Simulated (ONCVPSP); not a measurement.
# Pu: one change to an ONCV potential, before and after

- Element: Pu (Z = 94)
- Generator: ONCVPSP 4.0.1
- Type: optimised norm-conserving Vanderbilt (ONCV)
- Functional: LDA (Perdew-Zunger)
- Relativity: scalar-relativistic
- Frozen core: [Xe] 4f14
- Valence charge: 26
- Reference configuration: 5d10 5f6 6s2 6p6 7s2
- Partial waves: 6s+7s: rc 2.05 bohr, ncon 3, nbas 6, qcut 6.1 1/bohr, 2 projectors; 6p: rc 1.90 bohr, ncon 4, nbas 8, qcut 4.1 1/bohr, 3 projectors, debl 1.4 Ha; 5d: rc 1.15 bohr, ncon 4, nbas 9, qcut 13.9 1/bohr, 2 projectors, debl 2.8 Ha; 5f: rc 1.95 bohr, ncon 4, nbas 8, qcut 9.5 1/bohr, 1 projector
- Local potential: polynomial inside 0.90 bohr (lpopt 5, dvloc0 0 Ha)
- Core correction: none

In the d channel the program set the typed energies aside and used -3.896, 0.250 Ha.

Change: d: qcut 8.9.

Cutoffs: the cutoffs (Ha) at which the residual kinetic energy of the hardest occupied pseudo-wave falls to 1 and 0.1 mHa per electron; they do not see the model core or the augmentation charge, which bear on the density cutoff. Errors are all-electron minus pseudo energies relative to the spin-unpolarised reference configuration.

Q: How do hardness, ghosts and transferability respond?

A: The potential gets harder (46 Ha and 56 Ha → 61 Ha and 211 Ha); both files keep a bound ghost (p, s); the errors of the 3 common tests hardly move.

```tsv
quantity	base	changed
cutoff, loose	46 Ha	61 Ha
cutoff, tight	56 Ha	211 Ha
loose cutoff by channel	s 13 Ha, p 34 Ha, d 46 Ha, f 34 Ha	s 13 Ha, p 34 Ha, d 61 Ha, f 34 Ha
bound ghosts	s, p	s, p
GHOST(+) flags under 300 eV	s at 115.7 eV	s at 115.7 eV
tests with a reliable result	3 of 4	3 of 4
error for 5d10 5f6 6s2 6p6 7s1, meV [ΔE 6.58 eV]	-4.2	-4.2
error for 5d10 5f6 6s2 6p6 7s0, meV [ΔE 18.56 eV]	-11	-11
error for 5d10 5f6 6s2 6p6 7s0 7p2, meV [ΔE 6.53 eV]	-4.0	-4.0
s: phases at 2.09 bohr within 0.05 rad from the reference energy up to (Ha; the scan ends near 5)	4.0	4.0
p: phases at 1.93 bohr within 0.05 rad from the reference energy up to (Ha; the scan ends near 5)	to the end of the scan	to the end of the scan
d: phases at 1.17 bohr within 0.05 rad from the reference energy up to (Ha; the scan ends near 5)	to the end of the scan	to the end of the scan
f: phases at 1.98 bohr within 0.05 rad from the reference energy up to (Ha; the scan ends near 5)	1.3	1.3
```

 A true bound ghost makes a file unfit for plane-wave use even where its test errors are small: the radial tests pick states by their node count and pass the ghost by.

The phases are scanned on a grid, which can step over a narrow ghost, so a range of agreement may be shorter than given.

Timing: of two timed runs behind this, the shorter took 7.5 s of wall time and the longer 7.6 s, on one thread (processor not recorded).
